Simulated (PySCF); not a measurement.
One of the candidates below gave these computed data.

All candidates are C7H11 (charge +1).

* Triplet: lowest triplet excitation (Tamm–Dancoff): 5.74 eV [TDA PBE0/def2-SVPD]
* UV, first state: lowest singlet excitation: 5.96 eV (208 nm, f = 0.001) [TDDFT PBE0/def2-SVPD]
* Rotational structure: rotational constants A, B, C: 6.899, 1.300, 1.204 GHz [GFN2-xTB]
* Polarisability: 73.5 au [PBE0/def2-SVPD]
* 1H NMR: chemical shifts (computed TMS as zero) by class: 10.02 (1 H), 3.61 (2 H), 3.57 (3 H), 2.29 (2 H), 1.34 (3 H) ppm [GIAO PBE0/pcSseg-1]
* UV, strongest line: among the 6 lowest singlet transitions: S5 at 6.50 eV (191 nm, f = 0.032) [TDDFT PBE0/def2-SVPD]
* 13C NMR: chemical shifts (computed TMS as zero) by class: 197.7 (1 C), 194.2 (1 C), 175.8 (1 C), 32.6 (1 C), 22.4 (1 C), 15.1 (1 C), 15.1 (1 C) ppm [GIAO PBE0/pcSseg-1]

Gas-phase values; electronic properties from PySCF, density fitting. Levels stand in brackets. Geometry: GFN2-xTB, one conformer, isolated ion. Each NMR value is the plain mean over a class of atoms that symmetry, rotation or inversion makes alike.

Task: Which candidate is it?
A. `CCc1c[c+]1CC`
B. `C[C@@H]1CC=C[CH+]C1`
C. `CCCc1c[c+]1C`
D. `C=C[C+](C)C(=C)C`

Result: C. It is `CCCc1c[c+]1C`. Numbering: `[CH3:1][CH2:2][CH2:3][c:4]1[cH:5][c+:6]1[CH3:7]`. 7 carbons fall into 7 classes; from least to most shielded: unsaturated ring carbon [C4] (197.7 ppm), unsaturated ring carbon [C6] (194.2 ppm), unsaturated ring CH carbon [C5] (175.8 ppm), carbon bonded to 2 C and 2 H [C3] (32.6 ppm), chain CH2 carbon [C2] (22.4 ppm), methyl carbon [C1] (15.1 ppm), methyl carbon [C7] (15.1 ppm). Hydrogen classes from least to most shielded: 1 H on an unsaturated ring CH carbon, C5 (10.02 ppm), 2 H on a carbon bonded to 2 C and 2 H, C3 (3.61 ppm), 3 H on a methyl carbon, C7 (3.57 ppm, a mean of values up to 0.6 ppm apart in this geometry), 2 H on a chain CH2 carbon, C2 (2.29 ppm), 3 H on a methyl carbon, C1 (1.34 ppm, a mean of values up to 1.1 ppm apart in this geometry). The optimised geometry has point group C1 and is an asymmetric top.

The others, at the same levels:
- `C[C@@H]1CC=C[CH+]C1` fails: it has 5 carbon classes against 7; its computed 13C shifts are 232.2 (2 C), 143.9 (1 C), 48.7 (2 C), 26.9 (1 C), 20.2 (1 C) ppm, 1H shifts are 10.14 (2 H), 8.30 (1 H), 4.08 (2 H), 3.93 (2 H), 2.70 (1 H), 1.40 (3 H) ppm and rotational constant A is 3.784 GHz (against 6.899 GHz).
- `C=C[C+](C)C(=C)C` fails: its computed 13C shifts are 234.3 (1 C), 178.6 (1 C), 173.6 (1 C), 161.5 (1 C), 144.6 (1 C), 28.2 (1 C), 23.8 (1 C) ppm, 1H shifts are 8.52 (1 H), 8.35 (1 H), 8.15 (1 H), 8.12 (1 H), 7.95 (1 H), 3.31 (3 H), 2.63 (3 H) ppm and lowest singlet excitation is 3.87 eV (320 nm, f = 0.312) (against 5.96 eV).
- `CCc1c[c+]1CC` fails: it has 4 carbon classes against 7; its computed 13C shifts are 197.2 (2 C), 175.4 (1 C), 25.8 (2 C), 11.4 (2 C) ppm, 1H shifts are 10.00 (1 H), 3.71 (4 H), 1.91 (6 H) ppm and rotational constant A is 5.672 GHz (against 6.899 GHz).

Each candidate is one conformer, not necessarily the lowest. The conformers computed, where there is a choice (atom-mapped SMILES and torsion angles):
- `[CH3:1][CH2:2][CH2:3][c:4]1[cH:5][c+:6]1[CH3:7]`: C1–C2–C3–C4 70°, C2–C3–C4–C5 5°
- `[CH2:1]=[CH:2][C+:3]([CH3:4])[C:5](=[CH2:6])[CH3:7]`: C1–C2–C3–C4 -10°, C2–C3–C5–C6 27°
- `[CH3:1][CH2:2][c:3]1[cH:4][c+:5]1[CH2:6][CH3:7]`: C1–C2–C3–C4 5°, C4–C5–C6–C7 -179°

The conformers of `C[C@@H]1CC=C[CH+]C1` aren't listed.

Run times: 7 timed runs behind this (inputs of 18 atoms) took 18 to 80 s of wall time each (median 51 s), on one thread of Arm Neoverse N1 (where recorded). Of these: PBE0/pcSseg-1 NMR shielding (4 runs), 18 to 51 s each; TDDFT PBE0/def2-SVPD (2 runs), 71 to 77 s each. This isn't a like-for-like benchmark. Some hosts were shared, so the times are rough.
